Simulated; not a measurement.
Coupled-cluster diagnostics for the cluster GeC3.

Geometry of the singlet (PBE-D4/def2-TZVP):

| atom | x (Å) | y (Å) | z (Å) |
| --- | --- | --- | --- |
| Ge1 | -1.129 | 0.126 | -0.765 |
| C2 | 0.528 | -0.058 | 0.349 |
| C3 | 0.278 | -1.344 | 0.026 |
| C4 | 0.324 | 1.275 | 0.391 |

Correlated methods freeze 12 core orbitals; core or outer-core shells of Ge are correlated, in sets that lack core-valence functions. Another isomer (singlet) lies 0.18 eV lower at PBE0-D4/def2-TZVP; other spin states weren't run for this one.

**Question.** Estimate the CCSD(T) correlation energy, the shares of MP2 and (T), T1 and the reference's ⟨S²⟩ for: charge 0, singlet, own geometry in def2-TZVPP; and the rough time on 4 threads of Arm Neoverse V1 on a shared host.

**Answer.** 
| state | basis | correlation (eV) | MP2 share (%) | (T) share (%) | T1 | ⟨S²⟩ (pure) | wall time | remarks |
| --- | --- | --- | --- | --- | --- | --- | --- | --- |
| charge 0, singlet, own geometry | def2-TZVPP | -18.665 | 92.9 | 6.1 | 0.017 | 0.00 (0.00) | 6 s | restricted SCF unstable |
Customary marks for T1 are 0.02 (closed shells), 0.045 (open shells) and about 0.05 (3d metals). T1 stays under 0.02 throughout.
